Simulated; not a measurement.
Values are calculated unless marked as measured or tabulated.
All-electron atom: Es38+ in [Kr] 4d10 4f14 5s1 (the NIST ground configuration). Code: a radial shooting solver on a logarithmic mesh with Libxc functionals. Model: Dirac Kohn-Sham, PBE, spin-unpolarised, spherical densities, point nucleus.

Spin-orbit splittings of the eigenvalues, e(l+1/2) - e(l-1/2), with zeta = 2 splitting/(2l+1) and mean radii in bohr:

shell  occ.  splitting (eV)  zeta (eV)  <r> j=l-1/2  <r> j=l+1/2
2p        6            5564       3709      0.04021      0.05145
3p        6            1313      875.1       0.1226       0.1426
3d       10           254.5      101.8       0.1223       0.1281
4p        6           365.0      243.3       0.2773       0.3135
4d       10           66.49      26.60       0.3056       0.3157
4f       14           19.04      5.439       0.2945       0.2991

The calculation behind this took 0.14 s (wall time) on one thread (processor not recorded).
